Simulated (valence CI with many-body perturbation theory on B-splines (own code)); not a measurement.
**Ra⁵⁵⁺: calculated level list**

Level of theory: relativistic CI+MBPT: five valence electrons over a frozen Dirac-Fock core [Ar] 3d10, radial functions for each j: 11 s, 11 p, 10 d, 8 f, 5 g, 2 h, with the one-electron correlation potential Σ1 (screened to all orders), the two-electron term Σ2, the three-electron term Σ3, Breit, model QED; selected single and double excitations, second order for the rest, scaled by the run's own slope (own B-spline code, finite nucleus).

No measured spectrum was set against this ion. As an estimate, large intervals hold to a few tenths of a per cent, small ones and those within an open d or f shell to about a per cent. Among the levels kept, up to 2100 cm⁻¹ of a level comes from second order outside the variational space, and about a tenth of that is noise between levels of different J, which matters for small intervals.

Levels 136 to 171 of 171, with energies above the lowest level, (4s^2 4p1/2^2 4p3/2) J=3/2. "Leading %" is the weight of the configuration and term that name the level; weights of strongly mixed levels are sums over their largest components and can fall short. In the jj column 3d3/2^4 stands for four electrons in 3d with j = 3/2. Lifetimes count E1, E2, E3, M1 and M2 decay at the calculated energies, and are blank where another channel may lead or the interval is too uncertain; long ones can be off by a factor of two.

| No. | Configuration | Term | J | E (eV) | Leading % | Second component | Lifetime | Leading jj |
| --- | --- | --- | --- | --- | --- | --- | --- | --- |
| 136 | 4s 4p3 4d | 2D° | 3/2 | 879.94 | 29 | 28 % 4s 4p3 4d 4D° | 564 fs | 4s 4p1/2 4p3/2^2 4d5/2 (95 %) |
| 137 | 4s 4p3 4d | 2P° | 1/2 | 880.40 | 42 | 41 % 4s 4p3 4d 2S° | 555 fs | 4s 4p1/2 4p3/2^2 4d5/2 (83 %) |
| 138 | 4s 4p4 | 4P | 1/2 | 880.68 | 36 | 34 % 4s 4p4 2S | 214 fs | 4s 4p3/2^4 (96 %) |
| 139 | 4s 4p3 4d | 2F° | 7/2 | 882.07 | 48 | 22 % 4s 4p3 4d 2G° | 816 fs | 4s 4p1/2 4p3/2^2 4d5/2 (92 %) |
| 140 | 4s 4p3 4d | 4D° | 5/2 | 883.22 | 33 | 18 % 4s 4p3 4d 4P° | 423 fs | 4s 4p1/2 4p3/2^2 4d5/2 (92 %) |
| 141 | 4s 4p3 4f | 4F | 3/2 | 884.19 | 34 | 26 % 4s 4p3 4f 2D | 499 fs | 4s 4p1/2^2 4p3/2 4f5/2 (86 %) |
| 142 | 4s 4p3 4f | 2F | 5/2 | 884.98 | 32 | 17 % 4s 4p3 4f 2D | 1.16 ps | 4s 4p1/2^2 4p3/2 4f7/2 (66 %) |
| 143 | 4s 4p3 4f | 4H | 7/2 | 886.55 | 16 | 15 % 4s 4p3 4f 2G | 532 fs | 4s 4p1/2^2 4p3/2 4f5/2 (63 %) |
| 144 | 4s 4p3 4d | 2F° | 7/2 | 888.86 | 35 | 20 % 4s 4p3 4d 4D° | 370 fs | 4s 4p1/2 4p3/2^2 4d5/2 (92 %) |
| 145 | 4s 4p3 4d | 2P° | 3/2 | 888.87 | 43 | 21 % 4s 4p3 4d 4S° | 439 fs | 4s 4p1/2 4p3/2^2 4d5/2 (90 %) |
| 146 | 4s 4p3 4f | 2D | 3/2 | 890.72 | 41 | 22 % 4s 4p3 4f 4F | 2.03 ps | 4s 4p1/2^2 4p3/2 4f7/2 (81 %) |
| 147 | 4s 4p3 4d | 2G° | 9/2 | 890.90 | 75 | 11 % 4s 4p3 4d 4G° | 387 fs | 4s 4p1/2 4p3/2^2 4d5/2 (90 %) |
| 148 | 4s 4p3 4d | 4D° | 7/2 | 892.29 | 38 | 19 % 4s 4p3 4d 2F° | 312 fs | 4s 4p1/2 4p3/2^2 4d5/2 (97 %) |
| 149 | 4s 4p3 4d | 4D° | 5/2 | 892.60 | 36 | 25 % 4s 4p3 4d 2D° | 384 fs | 4s 4p1/2 4p3/2^2 4d5/2 (93 %) |
| 150 | 4s 4p3 4d | 2F° | 5/2 | 894.70 | 43 | 19 % 4s 4p3 4d 2D° | 618 fs | 4s 4p1/2 4p3/2^2 4d5/2 (92 %) |
| 151 | 4s 4p3 4f | 2F | 7/2 | 895.05 | 25 | 8 % 4s 4p3 4f 2G | 687 fs | 4s 4p1/2^2 4p3/2 4f7/2 (67 %) |
| 152 | 4s 4p3 4f | 2G | 9/2 | 896.71 | 34 | 17 % 4s 4p3 4f 2H | 608 fs | 4s 4p1/2^2 4p3/2 4f7/2 (84 %) |
| 153 | 4s 4p3 4d | 2P° | 3/2 | 898.36 | 41 | 26 % 4s 4p3 4d 2D° | 453 fs | 4s 4p1/2 4p3/2^2 4d5/2 (93 %) |
| 154 | 4s 4p3 4f | 2D | 5/2 | 899.12 | 18 | 8 % 4s 4p3 4f 4P | 615 fs | 4s 4p1/2^2 4p3/2 4f7/2 (60 %) |
| 155 | 4s 4p3 4d | 2D° | 5/2 | 900.98 | 47 | 17 % 4s 4p3 4d 4P° | 339 fs | 4s 4p1/2 4p3/2^2 4d5/2 (92 %) |
| 156 | 4s 4p3 4d | 2F° | 7/2 | 900.98 | 48 | 10 % 4s 4p3 4d 4D° | 328 fs | 4s 4p1/2 4p3/2^2 4d5/2 (88 %) |
| 157 | 4s 4p3 4d | 2D° | 3/2 | 906.42 | 45 | 15 % 4s 4p3 4d 2P° | 252 fs | 4s 4p1/2 4p3/2^2 4d5/2 (89 %) |
| 158 | 4s 4p3 4d | 2S° | 1/2 | 906.64 | 43 | 26 % 4s 4p3 4d 2P° | 293 fs | 4s 4p1/2 4p3/2^2 4d5/2 (90 %) |
| 159 | 4s 4p2 4d2 | 4F | 9/2 | 906.68 | 11 | 9 % 4s 4p2 4d2 2G | 666 fs | 4s 4p1/2^2 4d5/2^2 (61 %) |
| 160 | 4s 4p2 4d2 | 2D | 5/2 | 911.54 | 11 | 8 % 4s 4p3 4f 2D | 684 fs | 4s 4p1/2^2 4d5/2^2 (59 %) |
| 161 | 4s 4p3 4d | 2D° | 5/2 | 913.53 | 35 | 19 % 4s 4p3 4d 2F° | 226 fs | 4s 4p1/2 4p3/2^2 4d5/2 (89 %) |
| 162 | 4s2 4p 4d2 | 4F° | 3/2 | 915.21 | 26 | 22 % 4s2 4p 4d2 4D° | 113 fs | 4s^2 4p3/2 4d3/2^2 (67 %) |
| 163 | 4s 4p3 4d | 2D° | 3/2 | 915.76 | 31 | 14 % 4s 4p3 4d 2P° | 192 fs | 4s 4p1/2 4p3/2^2 4d5/2 (74 %) |
| 164 | 4s2 4p 4d2 | 2G° | 7/2 | 916.11 | 32 | 25 % 4s2 4p 4d2 2F° | 127 fs | 4s^2 4p3/2 4d3/2^2 (91 %) |
| 165 | 4s2 4p 4d2 | 4F° | 5/2 | 916.37 | 32 | 16 % 4s2 4p 4d2 2F° | 115 fs | 4s^2 4p3/2 4d3/2^2 (85 %) |
| 166 | 4s2 4p 4d2 | 4D° | 1/2 | 916.54 | 62 | 21 % 4s2 4p 4d2 2P° | 111 fs | 4s^2 4p3/2 4d3/2^2 (87 %) |
| 167 | 4s 4p2 4d2 | 2D | 3/2 | 917.16 | 24 | 15 % 4s 4p2 4d2 4F | 814 fs | 4s 4p1/2^2 4d5/2^2 (87 %) |
| 168 | 4s 4p2 4d2 | 2F | 7/2 | 919.26 | 14 | 8 % 4s 4p2 4d2 4H | 621 fs | 4s 4p1/2^2 4d5/2^2 (72 %) |
| 169 | 4s2 4p 4d 4f | 4I | 9/2 | 921.18 | 58 | 31 % 4s2 4p 4d 4f 2H | 19.4 ps | 4s^2 4p1/2 4d3/2 4f5/2 (99 %) |
| 170 | 4s 4p2 4d2 | 4P | 1/2 | 921.67 | 41 | 20 % 4s 4p2 4d2 2S | 838 fs | 4s 4p1/2^2 4d5/2^2 (94 %) |
| 171 | 4s2 4p 4d2 | 2P° | 3/2 | 926.91 | 31 | 18 % 4s2 4p 4d2 4P° | 121 fs | 4s^2 4p3/2 4d3/2^2 (88 %) |

Where two levels of one J and parity lie close, their mixing, g and order are uncertain.

A run of the calculation behind this took 5.4 min of wall time on one thread of Arm Neoverse V1. The host was shared, so the time is rough.
